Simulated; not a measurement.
Isoelectronic series with 48 electrons, each ion in its NIST ground configuration. Calculated with a radial shooting solver on a logarithmic mesh with Libxc functionals: Dirac Kohn-Sham, PBE, spin-unpolarised, spherical densities, finite nucleus; open shells are shared between the two j in proportion to 2j + 1; Fermi nuclear charge, rms radius of each element as measured or else 0.836 A^(1/3) + 0.57 fm. Total energies (hartree) and orbital eigenvalues (eV) (* marks an orbital that is empty in some or all of the ions):

| ion | configuration | E (hartree) | 5s1/2* | 4d5/2 | 4d3/2 | 4p3/2 |
|---|---|---|---|---|---|---|
| Cd | [Kr] 4d10 5s2 | -5595.90857 | -5.6597 | -11.4564 | -12.1528 | -65.1299 |
| Sn2+ | [Kr] 4d10 5s2 | -6178.07345 | -26.0852 | -42.7767 | -43.8258 | -104.7669 |
| Te4+ | [Kr] 4d10 5s2 | -6793.24420 | -53.2222 | -83.9492 | -85.4415 | -154.5601 |
| Xe6+ | [Kr] 4d10 5s2 | -7441.66279 | -86.1429 | -133.5729 | -135.6105 | -212.9879 |
| Ba8+ | [Kr] 4d10 5s2 | -8123.6525 | -124.4847 | -191.0590 | -193.7574 | -279.4320 |
| Ce10+ | [Kr] 4d10 5s2 | -8839.6028 | -168.0708 | -256.0911 | -259.5798 | -353.5761 |
| Nd12+ | [Kr] 4d10 5s2 | -9589.9488 | -216.8106 | -328.4765 | -332.9000 | -435.2387 |
| Sm14+ | [Kr] 4d10 4f1 5s1 | -10375.2189 | -266.8470 | -399.2582 | -404.6707 | -515.0514 |
| Gd16+ | [Kr] 4d10 4f2 | -11196.8678 | -321.1808 | -475.3978 | -481.9407 | -600.4841 |
| Dy18+ | [Kr] 4d10 4f2 | -12054.7375 | -384.3636 | -567.2627 | -575.2296 | -702.3113 |
| Er20+ | [Kr] 4d10 4f2 | -12949.3527 | -452.7126 | -666.2545 | -675.8566 | -811.5223 |
| Yb22+ | [Kr] 4d10 4f2 | -13881.3426 | -526.2545 | -772.3165 | -783.7843 | -928.0788 |
| Hf24+ | [Kr] 4d10 4f2 | -14851.4403 | -605.0319 | -885.4087 | -898.9931 | -1051.962 |
| W26+ | [Kr] 4d10 4f2 | -15860.4156 | -689.0990 | -1005.503 | -1021.476 | -1183.165 |
| Os28+ | [Kr] 4d10 4f2 | -16909.0614 | -778.5191 | -1132.578 | -1151.235 | -1321.694 |
| Pt30+ | [Kr] 4d10 4f2 | -17998.3279 | -873.3687 | -1266.619 | -1288.279 | -1467.559 |
| Hg32+ | [Kr] 4d10 4f2 | -19129.1275 | -973.7299 | -1407.618 | -1432.623 | -1620.777 |
| Pb34+ | [Kr] 4d10 4f2 | -20302.5341 | -1079.697 | -1555.567 | -1584.286 | -1781.371 |
| Po36+ | [Kr] 4d10 4f2 | -21519.6318 | -1191.373 | -1710.462 | -1743.291 | -1949.366 |
| Rn38+ | [Kr] 4d10 4f2 | -22781.5176 | -1308.864 | -1872.304 | -1909.666 | -2124.792 |
| Ra40+ | [Kr] 4d10 4f2 | -24089.9298 | -1432.313 | -2041.090 | -2083.438 | -2307.679 |
| Th42+ | [Kr] 4d10 4f2 | -25446.0016 | -1561.844 | -2216.823 | -2264.642 | -2498.065 |
| U44+ | [Kr] 4d10 4f2 | -26851.3683 | -1697.607 | -2399.507 | -2453.312 | -2695.986 |
| Pu46+ | [Kr] 4d10 4f2 | -28307.9758 | -1839.776 | -2589.145 | -2649.483 | -2901.481 |

Run times: 24 timed runs behind this took 0.18 to 0.21 s of wall time each (median 0.19 s), on one thread (processor not recorded).
